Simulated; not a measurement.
Results of a calculation; reference values are marked as such.
Np III, configuration [Xe] 4f14 5d10 5f5 6s1 6p6 7s1 (not the ground configuration). Code: a radial shooting solver on a logarithmic mesh with Libxc functionals. Model: Dirac Kohn-Sham, LDA (Slater exchange, Perdew-Zunger correlation), spin-unpolarised, spherical densities, finite nucleus; open shells fill j = l - 1/2 first; Fermi nuclear charge, rms radius 5.7436 fm.

Spin-orbit splittings of the eigenvalues, e(l+1/2) - e(l-1/2), with zeta = 2 splitting/(2l+1) and mean radii in bohr:

[
 {"shell": "2p", "occ.": "6", "splitting (eV)": "4035", "zeta (eV)": "2690", "<r> j=l-1/2": "0.04496", "<r> j=l+1/2": "0.05532"},
 {"shell": "3p", "occ.": "6", "splitting (eV)": "932.1", "zeta (eV)": "621.4", "<r> j=l-1/2": "0.1360", "<r> j=l+1/2": "0.1546"},
 {"shell": "3d", "occ.": "10", "splitting (eV)": "188.2", "zeta (eV)": "75.29", "<r> j=l-1/2": "0.1332", "<r> j=l+1/2": "0.1387"},
 {"shell": "4p", "occ.": "6", "splitting (eV)": "244.6", "zeta (eV)": "163.1", "<r> j=l-1/2": "0.3127", "<r> j=l+1/2": "0.3496"},
 {"shell": "4d", "occ.": "10", "splitting (eV)": "44.86", "zeta (eV)": "17.95", "<r> j=l-1/2": "0.3458", "<r> j=l+1/2": "0.3568"},
 {"shell": "4f", "occ.": "14", "splitting (eV)": "11.80", "zeta (eV)": "3.372", "<r> j=l-1/2": "0.3449", "<r> j=l+1/2": "0.3503"},
 {"shell": "5p", "occ.": "6", "splitting (eV)": "58.96", "zeta (eV)": "39.30", "<r> j=l-1/2": "0.6788", "<r> j=l+1/2": "0.7589"},
 {"shell": "5d", "occ.": "10", "splitting (eV)": "8.736", "zeta (eV)": "3.494", "<r> j=l-1/2": "0.8483", "<r> j=l+1/2": "0.8768"},
 {"shell": "5f", "occ.": "5", "splitting (eV)": "0.9629", "zeta (eV)": "0.2751", "<r> j=l-1/2": "1.371", "<r> j=l+1/2": "1.410"},
 {"shell": "6p", "occ.": "6", "splitting (eV)": "9.758", "zeta (eV)": "6.505", "<r> j=l-1/2": "1.603", "<r> j=l+1/2": "1.833"},
 {"shell": "6d", "occ.": "0", "splitting (eV)": "0.7618", "zeta (eV)": "0.3047", "<r> j=l-1/2": "2.598", "<r> j=l+1/2": "2.701"},
 {"shell": "7p", "occ.": "0", "splitting (eV)": "1.526", "zeta (eV)": "1.017", "<r> j=l-1/2": "3.964", "<r> j=l+1/2": "4.404"}
]

The run behind this needed 0.28 s on one thread (processor not recorded).
